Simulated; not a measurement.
Reaction (formal exchange of groups at a C–N bond): `N/C=C(\N)F` + BH₃ → `B/C=C(/N)F` + NH₃

Computed with an electronic-structure code on PBE0-D4/def2-TZVP structures; ΔE is electronic, products minus reactants. CBS: MP2 limit from def2 TZ/QZ plus the TZ coupled-cluster correction, frozen cores. This one scheme is used for every species. Double bonds are as drawn, so ΔE can hold a change between cis and trans. Functionals use def2-TZVPP. One conformer a species, not always the lowest.

`N/C=C(\N)F`:

Z-matrix (Å, degrees):
```
N
C 1 1.390
H 1 1.009 2 113.8
H 1 1.011 2 111.9 3 -127.7
C 2 1.328 1 124.1 3 141.9
H 2 1.083 1 116.6 3 -42.8
F 5 1.364 2 119.0 1 174.6
N 5 1.389 2 124.7 1 -3.6
H 8 1.014 5 112.9 2 110.5
H 8 1.013 5 112.5 2 -126.2
```

BH₃:

Cartesian coordinates in Å:
```
B 0.000 0.000 0.000
H -0.777 0.180 0.888
H 0.961 0.700 -0.103
H -0.184 -0.880 -0.785
```

`B/C=C(/N)F`:

Cartesian coordinates in Å:
```
B -1.540 -0.030 -1.134
C -0.156 -0.289 -0.621
C 0.301 0.174 0.569
N 1.506 -0.022 1.127
F -0.459 0.906 1.371
H -2.324 0.614 -0.498
H -1.876 -0.468 -2.198
H 0.570 -0.872 -1.182
H 2.224 -0.487 0.603
H 1.754 0.473 1.964
```

NH₃:

Cartesian coordinates in Å:
```
N 0.029 0.057 -0.274
H -0.291 0.865 0.246
H -0.641 -0.685 -0.113
H 0.904 -0.237 0.142
```

```tsv
species	PBE0-D4 energy (Eh)
`N/C=C(\N)F`	-288.35710
BH₃	-26.56681
`B/C=C(/N)F`	-258.46170
NH₃	-56.51608
```

Problem. Work out ΔE.

Solution. ΔE = (-258.46170) + (-56.51608) − (-288.35710) − (-26.56681) = -0.05387 Eh = -33.8 kcal/mol. CCSD(T)/CBS gives -31.7 kcal/mol.

Largest T1 diagnostic among the species: 0.013.

Wall times of runs on species here (4 to 10 atoms): PBE0-D4/def2-TZVPP single point (4 runs), 0.45 to 6.5 s each on 2 to 4 threads; PBE0-D4/def2-TZVP vibrational analysis (3 runs), 3.5 s to 5.1 min each on 2 threads; PBE0-D4/def2-TZVP relaxation (4 runs), 2 s to 1.8 min each on 2 to 4 threads; CCSD(T)/def2-TZVPP single point (4 runs), 0.85 s to 2.8 min each on 2 to 4 threads. They ran on various AMD EPYC, Arm Neoverse and Intel Xeon processors (where recorded). Some hosts were shared, and the program was a development build.
